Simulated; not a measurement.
Species: Fl. Configuration: [Rn] 5f14 6d10 7s1 7p3 (a chosen configuration; the ground configuration is not known).

Calculated with a radial shooting solver on a logarithmic mesh with Libxc functionals: Dirac Kohn-Sham, XLYP, spin-unpolarised, spherical densities, finite nucleus; open shells fill j = l - 1/2 first; Fermi nuclear charge, rms radius 6.1 fm (estimated from 0.836 A^(1/3) + 0.57 fm).

Energy parts (hartree):
| part | energy |
|---|---|
| total | -49749.8061 |
| kinetic | 72528.4299 |
| electron-nucleus | -139156.4580 |
| Hartree | 17611.7818 |
| exchange-correlation | -733.5597 |

Orbitals (lengths in bohr, moments of r in powers of bohr):
| orbital | occ. | eigenvalue (hartree) | <1/r> |
|---|---|---|---|
| 1s1/2 | 2 | -7384.581 | 194.8 |
| 2s1/2 | 2 | -1513.712 | 52.58 |
| 2p1/2 | 2 | -1478.799 | 53.63 |
| 2p3/2 | 4 | -1037.187 | 29.38 |
| 3s1/2 | 2 | -407.2584 | 18.30 |
| 3p1/2 | 2 | -389.3300 | 18.45 |
| 3p3/2 | 4 | -282.2438 | 12.00 |
| 3d3/2 | 4 | -253.3365 | 11.90 |
| 3d5/2 | 6 | -235.4778 | 10.98 |
| 4s1/2 | 2 | -117.3602 | 7.752 |
| 4p1/2 | 2 | -108.3913 | 7.709 |
| 4p3/2 | 4 | -77.70962 | 5.522 |
| 4d3/2 | 4 | -63.59516 | 5.355 |
| 4d5/2 | 6 | -58.74206 | 5.027 |
| 4f5/2 | 6 | -40.24413 | 4.816 |
| 4f7/2 | 8 | -38.80801 | 4.694 |
| 5s1/2 | 2 | -31.00156 | 3.582 |
| 5p1/2 | 2 | -26.92522 | 3.490 |
| 5p3/2 | 4 | -18.02740 | 2.643 |
| 5d3/2 | 4 | -12.04900 | 2.442 |
| 5d5/2 | 6 | -10.80581 | 2.306 |
| 6s1/2 | 2 | -5.91048 | 1.605 |
| 6p1/2 | 2 | -4.39915 | 1.498 |
| 5f5/2 | 6 | -3.71651 | 1.949 |
| 5f7/2 | 8 | -3.44556 | 1.898 |
| 6p3/2 | 4 | -2.46594 | 1.133 |
| 6d3/2 | 4 | -0.72302 | 0.8782 |
| 6d5/2 | 6 | -0.56332 | 0.8116 |
| 7s1/2 | 1 | -0.56121 | 0.5970 |
| 7p1/2 | 2 | -0.24397 | 0.4775 |
| 7p3/2 | 1 | -0.09247 | 0.3160 |

The highest occupied level is 7p3/2 at -2.516 eV. The electron density at the nucleus is 4.198e+07 e/bohr^3. The density falls to 0.001 e/bohr^3 at r = 4.79 bohr.

The run behind this took 0.46 s of wall time on one thread (processor not recorded).
